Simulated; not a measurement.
All-electron atom: Ru32+ in [Ne] 3s2. Calculated with a radial shooting solver on a logarithmic mesh with Libxc functionals: scalar-relativistic Kohn-Sham, MS2 meta-GGA, spin-polarised, spherical densities, finite nucleus; meta-GGA in the generalised Kohn-Sham scheme; Fermi nuclear charge, rms radius 4.4809 fm.

Local quantities along the radius. ELF = 1/(1 + alpha^2) is the electron localisation function; alpha = (tau - tau_W)/tau_unif compares the Pauli kinetic energy density with that of the uniform gas (summed over spins); s = |grad rho|/(2 (3 pi^2)^(1/3) rho^(4/3)) is the reduced gradient. tau is taken from the large components.

r (bohr),ELF,alpha,s
0.001967,1.000,0.01874,0.5644
0.002461,1.000,0.01942,0.5335
0.003055,1.000,0.02052,0.5123
0.003791,1.000,0.02218,0.4986
0.004705,0.999,0.02463,0.4919
0.005886,0.999,0.02839,0.4921
0.007306,0.999,0.03385,0.4995
0.009067,0.998,0.04225,0.5146
0.01134,0.997,0.05637,0.5395
0.01408,0.994,0.07971,0.5741
0.01747,0.985,0.1220,0.6205
0.02186,0.958,0.2082,0.6808
0.02713,0.874,0.3802,0.7427
0.03367,0.654,0.7267,0.7779
0.04179,0.382,1.273,0.7193
0.05228,0.278,1.610,0.5171
0.06489,0.389,1.252,0.3275
0.08053,0.643,0.7443,0.2937
0.1007,0.822,0.4657,0.3918
0.125,0.868,0.3896,0.5671
0.1552,0.801,0.4986,0.8291
0.1942,0.397,1.231,1.153
0.241,0.104,2.937,1.087
0.2991,0.242,1.770,0.7341
0.3712,0.858,0.4074,1.034
0.4643,0.991,0.09567,1.984
0.5763,0.999,0.02886,4.117
0.7153,1.000,0.01086,10.15
0.8948,1.000,0.004942,33.59
1.111,1.000,0.002872,147.6

On this mesh the ELF has minima near r = 0.052, 0.24 bohr, which separate the shells, and maxima near 0.13 (0.87).

Run time: the calculation behind this needed 0.14 s on one thread of Arm Neoverse N1. The host was shared with other jobs, which can slow a run.
